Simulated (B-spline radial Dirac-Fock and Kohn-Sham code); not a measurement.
Electron momentum distribution of Th³¹⁺: Compton profiles

System: Th³¹⁺, [Kr] 4d10 4f13.

Input of the calculation (task.json; shells as n, l, electrons):

```json
{"items": [{
  "Z": 90,
  "q": 31,
  "cfg": [[1, 0, 2], [2, 0, 2], [2, 1, 6], [3, 0, 2], [3, 1, 6], [3, 2, 10], [4, 0, 2], [4, 1, 6], [4, 2, 10], [4, 3, 13]],
  "A": 232,
  "rrms": 5.7848,
  "do": ["scatter"],
  "s": [0.0, 0.05, 0.1, 0.15, 0.2, 0.25, 0.3, 0.35, 0.4, 0.45, 0.5, 0.6, 0.7, 0.8, 0.9, 1.0, 1.1, 1.2, 1.4, 1.6, 1.8, 2.0, 2.5, 3.0, 3.5, 4.0, 5.0, 6.0],
  "pz": [0, 0.1, 0.2, 0.3, 0.4, 0.5, 0.6, 0.8, 1.0, 1.2, 1.4, 1.6, 1.8, 2.0, 2.5, 3.0, 4.0, 5.0, 7.0, 10.0, 15.0, 20.0, 30.0, 40.0, 60.0, 100.0],
  "hv_scatter": [1000, 2000, 5000, 10000, 17479.3, 20000, 50000, 100000]
}]}
```

Run with: `python xray_run.py task.json out`

The computed values come from a B-spline atomic structure program: the impulse approximation on configuration-average Dirac-Fock orbitals. pz is in atomic units of momentum; subshell profiles are per electron, for a selection of subshells; open shells are spread over both j values by their weights.

```
 pz   J total   J 2p1/2   J 3d3/2   J 4p1/2   J 4f7/2
  0     2.667    0.0133    0.0250    0.0737    0.0468
0.6     2.660    0.0133    0.0250    0.0737    0.0468
0.8     2.654    0.0133    0.0250    0.0737    0.0468
  1     2.647    0.0133    0.0250    0.0736    0.0468
1.2     2.638    0.0133    0.0250    0.0735    0.0468
1.4     2.627    0.0133    0.0250    0.0733    0.0468
1.6     2.615    0.0133    0.0250    0.0731    0.0468
1.8     2.601    0.0133    0.0250    0.0727    0.0468
  2     2.584    0.0133    0.0250    0.0722    0.0468
2.5     2.536    0.0133    0.0250    0.0703    0.0468
  3     2.474    0.0133    0.0250    0.0674    0.0468
  4     2.312    0.0132    0.0250    0.0582    0.0463
  5     2.104    0.0132    0.0249    0.0459    0.0450
  7     1.619    0.0132    0.0246    0.0218    0.0382
 10     1.012    0.0130    0.0231   0.00646    0.0228
 15    0.5108    0.0124    0.0173   0.00496   0.00659
 20    0.2923    0.0112    0.0106   0.00236   0.00169
 30    0.1172   0.00782   0.00290  0.000340  0.000126
 40   0.05620   0.00475  0.000733  0.000297  1.31e-05
 60   0.01845   0.00152  6.11e-05  0.000133    < 1e-6
100  0.004307  0.000197  1.53e-06  1.67e-05    < 1e-6
```

J(0) = 2.667. The 4d5/2 subshell gives the largest part, 14 %.

Mean momentum ⟨p⟩ by subshell (a.u.): 1s1/2 107, 2s1/2 38.0, 2p1/2 49.4, 2p3/2 40.3, 3s1/2 18.9, 3p1/2 22.5, 3p3/2 19.8, 3d3/2 23.8, 3d5/2 23.0, 4s1/2 10.2, 4p1/2 11.5, 4p3/2 10.5, 4d3/2 11.8, 4d5/2 11.5, 4f5/2 12.6, 4f7/2 12.4.
